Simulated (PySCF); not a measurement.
## A parent and its derivatives

Method: TDDFT CAM-B3LYP/def2-SVPD, vertical, gas phase, core orbitals frozen in the response (PySCF 2.14.0, density-fitted response routines). Geometries: GFN2-xTB; one conformer of each isolated species. Triplets are in the Tamm–Dancoff approximation. 'Strongest' means the level of largest summed f among the lowest 8 singlets; it needn't be the same kind of state in each.

Parent: `C(=C(\[SiH3])C#N)/[SiH2]F`, with lowest singlet excitation energy 5.36 eV, mean static polarisability 91.2 au, energy of the strongest computed level 5.87 eV, LUMO energy -1.25 eV. Its spectrum: 231 nm (f 0.000); 211 nm (f 0.333); 194 nm (f 0.000); 183 nm (f 0.001); 169 nm (f 0.092).

Shifts from the parent:

```json
{"change": "H on C replaced by N=CH2", "SMILES": "C=N/C([SiH2]F)=C(\\[SiH3])C#N", "Δ S1 (eV)": "-1.22", "Δ α (au)": "+22.8", "Δ strongest (eV)": "-0.96", "Δ LUMO (eV)": "+0.42"}
{"change": "H on C replaced by CN", "SMILES": "N#C/C([SiH3])=C(/C#N)[SiH2]F", "Δ S1 (eV)": "-0.66", "Δ α (au)": "+16.1", "Δ strongest (eV)": "-0.74", "Δ LUMO (eV)": "-1.13"}
```

Task: Predict the same shifts for this change: H on C replaced by CH2F (`N#C/C([SiH3])=C(/CF)[SiH2]F`).

Result: Δ lowest singlet excitation energy +0.13 eV, Δ mean static polarisability +11.9 au, Δ energy of the strongest computed level -0.22 eV, Δ LUMO energy +0.06 eV. Spectrum: 226 nm (f 0.000); 220 nm (f 0.321); 194 nm (f 0.001); 189 nm (f 0.000); 174 nm (f 0.009). S1 falls most with H on C replaced by N=CH2 (-1.22 eV), and it rises most with H on C replaced by CH2F (+0.13 eV). S1 is simply the lowest singlet of each species and needn't be the same kind of state throughout.

Timing: 4 timed runs behind this (TDDFT CAM-B3LYP/def2-SVPD; inputs of 13 to 16 atoms) needed 42 s to 2.5 min of wall time each, on one thread of Arm Neoverse N1 or Arm Neoverse V2. The hosts were shared with other jobs.
